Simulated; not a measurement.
Species: Si2Ge12H20 nanodot, form with Ge on one chosen set of sites (charge 0, multiplicity 1).

Method: PBE-D3(BJ)/def2-SVP. No frequencies were computed at this level.

Input:
```yaml
crystal:
  periodic: [false, false, false]
  atoms:
    - { symbol: Ge, position_ang: [-2.109947, 0.606062, 0.620477] }
    - { symbol: Ge, position_ang: [-0.640975, -0.705124, 2.085476] }
    - { symbol: Ge, position_ang: [-0.60604, 2.109954, -0.620472] }
    - { symbol: Ge, position_ang: [0.698256, -2.165424, 0.650041] }
    - { symbol: Ge, position_ang: [0.705127, 0.640972, -2.085476] }
    - { symbol: Ge, position_ang: [2.165415, -0.698277, -0.650046] }
    - { symbol: Si, position_ang: [-3.609491, -0.70281, -0.693959] }
    - { symbol: Ge, position_ang: [-2.225101, -2.057927, -2.069712] }
    - { symbol: Ge, position_ang: [-0.766091, -3.481179, -0.760576] }
    - { symbol: Ge, position_ang: [-0.732756, -0.747266, -3.456664] }
    - { symbol: Ge, position_ang: [0.74728, 0.732742, 3.456664] }
    - { symbol: Si, position_ang: [0.702849, 3.609482, 0.693964] }
    - { symbol: Ge, position_ang: [2.057953, 2.225076, 2.069712] }
    - { symbol: Ge, position_ang: [3.481188, 0.766053, 0.760572] }
    - { symbol: H, position_ang: [-2.916242, 1.516123, 1.563264] }
    - { symbol: H, position_ang: [-1.513756, -1.58912, 2.989395] }
    - { symbol: H, position_ang: [-1.516096, 2.916261, -1.563256] }
    - { symbol: H, position_ang: [1.555245, -3.092331, 1.522122] }
    - { symbol: H, position_ang: [1.589131, 1.513744, -2.989395] }
    - { symbol: H, position_ang: [3.092312, -1.555275, -1.52213] }
    - { symbol: H, position_ang: [-4.474129, 0.161198, -1.506062] }
    - { symbol: H, position_ang: [-4.44702, -1.538927, 0.175184] }
    - { symbol: H, position_ang: [-3.047497, -2.962471, -2.993892] }
    - { symbol: H, position_ang: [0.03713, -4.439302, -1.624401] }
    - { symbol: H, position_ang: [-1.567884, -4.445219, 0.100977] }
    - { symbol: H, position_ang: [0.10359, -1.619921, -4.379125] }
    - { symbol: H, position_ang: [-1.49397, 0.113306, -4.453582] }
    - { symbol: H, position_ang: [-0.113283, 1.493964, 4.453585] }
    - { symbol: H, position_ang: [1.619927, -0.103615, 4.379122] }
    - { symbol: H, position_ang: [-0.161149, 4.474128, 1.506069] }
    - { symbol: H, position_ang: [1.538973, 4.447004, -0.175179] }
    - { symbol: H, position_ang: [2.962508, 3.047461, 2.993893] }
    - { symbol: H, position_ang: [4.439305, -0.037179, 1.624393] }
    - { symbol: H, position_ang: [4.445235, 1.567837, -0.100982] }
basis:
  gaussian: { orbitals: def2-svp }
hamiltonian:
  xc: pbe
  dispersion: d3bj
relax:
  max_steps: 150
  f_tol: 0.02
scf:
  lower_state_search: "off"
```

Output:

```
Functional definition: PBE
these checks for a lower state are left out or cut short: stability, starts, cluster_reference, orbital_swaps, neighbouring_geometries, increment
5764 factors; their error is unknown
mean field evaluation 1: about -694099.8276 eV, gradient 6.7e1 eV
mean field evaluation 2: about -694098.7835 eV, gradient 7.8e1 eV
mean field evaluation 4: about -694105.6175 eV, gradient 5.9e0 eV
mean field evaluation 8: about -694105.6986 eV, gradient 3.5e-1 eV
mean field evaluation 16: about -694105.2580 eV, gradient 2.5e-4 eV
mean field -694105.25799365 eV, -25507.8977498247 hartree, gradient 1.7e-6 eV, S^2 0.000000; 0 other end points of the search recorded, 0 dependent functions left out
reference -694105.25807310 eV, -25507.8977527445 hartree; 216, 216 occupied and 304, 304 virtual orbitals, 5764 factors
relax step   1: F+E_penalty+E_count = -694107.19735954 eV  Δ(F+E_penalty+E_count) = +0.000e0 eV  max|allowed force component| = 8.639e-1 eV/Å  Δτ_max = 0.0000 Å  (21 SCF iters, accepted)
these checks for a lower state are left out or cut short: stability, starts, cluster_reference, orbital_swaps, neighbouring_geometries, increment
5764 factors; their error is unknown
mean field evaluation 32: about -694105.4796 eV, gradient 1.1e-6 eV
mean field -694105.47957887 eV, -25507.9058929315 hartree, gradient 1.1e-6 eV, S^2 0.000000; 0 other end points of the search recorded, 0 dependent functions left out
reference -694105.47965729 eV, -25507.9058958134 hartree; 216, 216 occupied and 304, 304 virtual orbitals, 5764 factors
relax step   2: F+E_penalty+E_count = -694107.40697511 eV  Δ(F+E_penalty+E_count) = -2.096e-1 eV  max|allowed force component| = 5.594e-1 eV/Å  Δτ_max = 0.1935 Å  (26 SCF iters, accepted)
these checks for a lower state are left out or cut short: stability, starts, cluster_reference, orbital_swaps, neighbouring_geometries, increment
5764 factors; their error is unknown
mean field -694105.69113372 eV, -25507.9136674286 hartree, gradient 1.4e-6 eV, S^2 0.000000; 0 other end points of the search recorded, 0 dependent functions left out
reference -694105.69121290 eV, -25507.9136703386 hartree; 216, 216 occupied and 304, 304 virtual orbitals, 5764 factors
relax step   3: F+E_penalty+E_count = -694107.61104559 eV  Δ(F+E_penalty+E_count) = -2.041e-1 eV  max|allowed force component| = 1.446e-1 eV/Å  Δτ_max = 0.1240 Å  (20 SCF iters, accepted)
these checks for a lower state are left out or cut short: stability, starts, cluster_reference, orbital_swaps, neighbouring_geometries, increment
5764 factors; their error is unknown
mean field -694105.69624422 eV, -25507.9138552361 hartree, gradient 1.6e-6 eV, S^2 0.000000; 0 other end points of the search recorded, 0 dependent functions left out
reference -694105.69632333 eV, -25507.9138581435 hartree; 216, 216 occupied and 304, 304 virtual orbitals, 5764 factors
relax step   4: F+E_penalty+E_count = -694107.61937147 eV  Δ(F+E_penalty+E_count) = -8.326e-3 eV  max|allowed force component| = 1.193e-2 eV/Å  Δτ_max = 0.0372 Å  (21 SCF iters, accepted)
these checks for a lower state are left out or cut short: stability, starts, cluster_reference, orbital_swaps, neighbouring_geometries, increment
5764 factors; their error is unknown
mean field -694105.69674968 eV, -25507.9138738114 hartree, gradient 1.4e-6 eV, S^2 0.000000; 0 other end points of the search recorded, 0 dependent functions left out
reference -694105.69682876 eV, -25507.9138767174 hartree; 216, 216 occupied and 304, 304 virtual orbitals, 5764 factors
relax step   5: F+E_penalty+E_count = -694107.62081588 eV  Δ(F+E_penalty+E_count) = -1.444e-3 eV  max|allowed force component| = 2.584e-2 eV/Å  Δτ_max = 0.0250 Å  (21 SCF iters, accepted)
these checks for a lower state are left out or cut short: stability, starts, cluster_reference, orbital_swaps, neighbouring_geometries, increment
5764 factors; their error is unknown
mean field evaluation 64: about -694105.6975 eV, gradient 1.4e-6 eV
mean field -694105.69751691 eV, -25507.9139020068 hartree, gradient 1.4e-6 eV, S^2 0.000000; 0 other end points of the search recorded, 0 dependent functions left out
reference -694105.69759601 eV, -25507.9139049134 hartree; 216, 216 occupied and 304, 304 virtual orbitals, 5764 factors
relax step   6: F+E_penalty+E_count = -694107.62092469 eV  Δ(F+E_penalty+E_count) = -1.088e-4 eV  max|allowed force component| = 1.557e-2 eV/Å  Δτ_max = 0.0193 Å  (21 SCF iters, accepted)
Total energy: -694107.62100379 eV, -25507.9845888456 hartree
Atom 0 at    -2.112770     0.681871     0.695201 Å, force     0.007286     0.000282    -0.002431 eV/Å
Atom 1 at    -0.690680    -0.713586     2.125023 Å, force     0.004384     0.001207    -0.002075 eV/Å
Atom 2 at    -0.681849     2.112778    -0.695195 Å, force    -0.000282    -0.007286     0.002431 eV/Å
Atom 3 at     0.708720    -2.133065     0.698976 Å, force     0.002428    -0.008375    -0.010620 eV/Å
Atom 4 at     0.713589     0.690677    -2.125023 Å, force    -0.001207    -0.004384     0.002075 eV/Å
Atom 5 at     2.133055    -0.708740    -0.698981 Å, force     0.008375    -0.002428     0.010620 eV/Å
Atom 6 at    -3.509568    -0.693313    -0.692411 Å, force     0.015568    -0.002344    -0.013277 eV/Å
Atom 7 at    -2.146568    -2.089757    -2.092362 Å, force    -0.003222     0.001564     0.010596 eV/Å
Atom 8 at    -0.726533    -3.530207    -0.710702 Å, force    -0.004467     0.009507    -0.002187 eV/Å
Atom 9 at    -0.721442    -0.710825    -3.529619 Å, force    -0.000296    -0.005862     0.009166 eV/Å
Atom 10 at     0.710839     0.721429     3.529619 Å, force     0.005862     0.000296    -0.009166 eV/Å
Atom 11 at     0.693351     3.509560     0.692416 Å, force     0.002344    -0.015568     0.013277 eV/Å
Atom 12 at     2.089782     2.146543     2.092362 Å, force    -0.001564     0.003222    -0.010596 eV/Å
Atom 13 at     3.530215     0.726495     0.710698 Å, force    -0.009507     0.004467     0.002187 eV/Å
Atom 14 at    -2.993048     1.593091     1.606904 Å, force    -0.005726     0.005106    -0.000565 eV/Å
Atom 15 at    -1.594700    -1.622470     3.015914 Å, force    -0.007177    -0.003008    -0.000280 eV/Å
Atom 16 at    -1.593063     2.993067    -1.606896 Å, force    -0.005106     0.005726     0.000565 eV/Å
Atom 17 at     1.612278    -3.033361     1.598633 Å, force     0.009113     0.000231     0.007618 eV/Å
Atom 18 at     1.622482     1.594687    -3.015914 Å, force     0.003008     0.007177     0.000280 eV/Å
Atom 19 at     3.033342    -1.612307    -1.598641 Å, force    -0.000231    -0.009113    -0.007618 eV/Å
Atom 20 at    -4.389688     0.179626    -1.552832 Å, force    -0.000934    -0.000123     0.002642 eV/Å
Atom 21 at    -4.398696    -1.556018     0.169020 Å, force     0.002024     0.004662     0.002965 eV/Å
Atom 22 at    -3.063080    -2.982756    -2.984776 Å, force    -0.010511    -0.003512    -0.006113 eV/Å
Atom 23 at     0.138987    -4.443549    -1.628181 Å, force     0.003672     0.001940     0.005478 eV/Å
Atom 24 at    -1.609988    -4.447065     0.185564 Å, force    -0.005019    -0.003714    -0.001796 eV/Å
Atom 25 at     0.147442    -1.631650    -4.436425 Å, force     0.002013     0.006272     0.000511 eV/Å
Atom 26 at    -1.599046     0.184956    -4.452238 Å, force    -0.003939     0.001363    -0.002154 eV/Å
Atom 27 at    -0.184932     1.599040     4.452241 Å, force    -0.001363     0.003939     0.002154 eV/Å
Atom 28 at     1.631656    -0.147467     4.436421 Å, force    -0.006272    -0.002013    -0.000511 eV/Å
Atom 29 at    -0.179578     4.389687     1.552839 Å, force     0.000123     0.000934    -0.002642 eV/Å
Atom 30 at     1.556063     4.398680    -0.169015 Å, force    -0.004662    -0.002023    -0.002965 eV/Å
Atom 31 at     2.982793     3.063044     2.984777 Å, force     0.003512     0.010511     0.006113 eV/Å
Atom 32 at     4.443551    -0.139036     1.628173 Å, force    -0.001940    -0.003672    -0.005478 eV/Å
Atom 33 at     4.447082     1.609941    -0.185569 Å, force     0.003714     0.005019     0.001796 eV/Å
Dipole moment:     0.004263    -0.004263    -0.000000 e Å
Checks for a lower state left out: stability, starts, cluster_reference, orbital_swaps, neighbouring_geometries, increment
```

Cost: about 6 core-minutes (a rough figure).
